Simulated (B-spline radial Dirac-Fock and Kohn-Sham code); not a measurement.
Core and valence levels of Pa²²⁺

System: the Pa²²⁺ ion, configuration [Xe] 4f14 5d1; nuclear rms radius 5.6995 fm (A = 231).

These are calculated numbers from an atomic code on a B-spline grid; the model is multi-electron Dirac-Fock with separately optimised hole states, Breit and Lamb-shift corrections added in first order. Correlation and solid-state effects are left out. Energies are counted from the vacuum level.

All terms are in eV, carry their sign (relaxation lowers the binding energy) and add up to the binding energy; ⟨r⟩ is the mean radius of the orbital in the initial state.

```
  subshell  −ε (Koopmans)  relaxation    Breit  self-energy  vacuum polarisation  binding energy  ⟨r⟩ (bohr)
    K (1s)       113927.0      -91.67  -462.32      -326.50                80.28        113126.7       0.014
   L1 (2s)        21792.9      -50.53   -57.12       -52.96                12.52         21644.8       0.057
L2 (2p1/2)        20998.2      -56.17   -94.27        -4.33                 1.39         20844.8       0.047
L3 (2p3/2)        17367.7      -50.41   -50.87        -4.82                -0.38         17261.3       0.057
   M1 (3s)         5937.6      -24.43   -11.38       -12.46                 2.92          5892.3       0.149
M2 (3p1/2)         5578.0      -25.92   -19.11        -1.33                 0.36          5532.0       0.141
M3 (3p3/2)         4733.9      -22.86    -9.66        -1.27                -0.12          4700.0       0.159
M4 (3d3/2)         4165.7      -26.35    -8.48         0.80                -0.13          4131.5       0.137
M5 (3d5/2)         3994.6      -25.33    -5.63         0.37                -0.12               ?       0.142
   N1 (4s)         1909.7       -7.04    -2.75        -3.31                 0.78          1897.4       0.324
N2 (4p1/2)         1746.6       -7.18    -4.62        -0.29                 0.09          1734.6       0.323
N3 (4p3/2)         1523.4       -5.79    -2.09        -0.28                -0.04          1515.2       0.357
N4 (4d3/2)         1261.4       -6.11    -1.56         0.24                -0.04          1253.9       0.354
N5 (4d5/2)         1219.6       -5.71    -0.87         0.13                -0.04          1213.1       0.365
N6 (4f5/2)          877.1       -6.42    -0.18         0.21                -0.03           870.7       0.352
N7 (4f7/2)          866.4       -6.20     0.13         0.17                -0.03           860.5       0.357
   O1 (5s)          778.3       -0.86    -0.77        -0.91                 0.22           776.0       0.655
O2 (5p1/2)          706.7       -0.87    -1.22        -0.07                 0.02           704.6       0.673
O3 (5p3/2)          646.0       -0.66    -0.55        -0.06                -0.01           644.7       0.731
 O4,5 (5d)          540.5       -0.51    -0.26         0.05                -0.01           539.8       0.794
```

Question: Which binding energy belongs in the row of M5 (3d5/2)?

Answer: 3963.9 eV, the sum of the terms in that row (to rounding).

For the deepest level, K (1s), the Breit terms make up -0.409 % of the binding energy, QED -0.218 % and orbital relaxation -0.081 %.

Spin-orbit splittings: 2p 3583.5 eV, 3p 832.0 eV, 3d 167.6 eV, 4p 219.4 eV, 4d 40.75 eV, 4f 10.25 eV, 5p 59.84 eV.

Going to the tabulated ground configuration of the next ion removes an electron from O4,5 (5d), computed at 539.8 eV. NIST lists 546 ± 4 eV as the ionisation energy of this species (theoretical), +6.18 eV from the computed value. Where a p, d or f shell is open in either ion the computed value averages over both j values and all terms, while the table refers to the lowest levels; that difference holds spin-orbit splitting (largest in heavy or highly charged ions), term energies where several electrons share open shells, and correlation, and it can reach 10 % or more.
